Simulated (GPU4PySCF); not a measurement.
Computed shifts of a molecule C9H14O3Si, GPU4PySCF with PBE0/pcSseg-1, GIAO, gas phase, atoms alike by connectivity averaged where their shifts nearly agree, in ppm (number of nuclei): ¹³C: 143.7 (1), 141.0 (1), 137.1 (1), 133.8 (2), 133.7 (1), 52.4 (3). ²⁹Si: -46.4 (1). ¹H: 8.06 (1), 7.83 (1), 7.63 (1), 7.61 (2), 3.89 (3), 3.43 (6). References: ¹³C against TMS (σ = 186.3 ppm); ¹⁷O against H2O (σ = 334.2 ppm); ²⁹Si against TMS (σ = 352.7 ppm); ¹H against TMS (σ = 31.56 ppm), references at their B3LYP-D3(BJ)/def2-TZVP geometries, non-relativistic (references run with PySCF on processors). The structure is a stationary point at ωB97X-D3(BJ)/def2-TZVP. Other conformers were not sampled.

### Question
Pick the molecule that these values belong to.
A) C#C/C(=C\C=C)[Si](OC)(OC)OC
B) C#C/C=C/C(=C)[Si](OC)(OC)OC
C) CO[Si](OC)(OC)c1ccccc1
D) C#C/C(C=C)=C\[Si](OC)(OC)OC

### Answer
C, CO[Si](OC)(OC)c1ccccc1
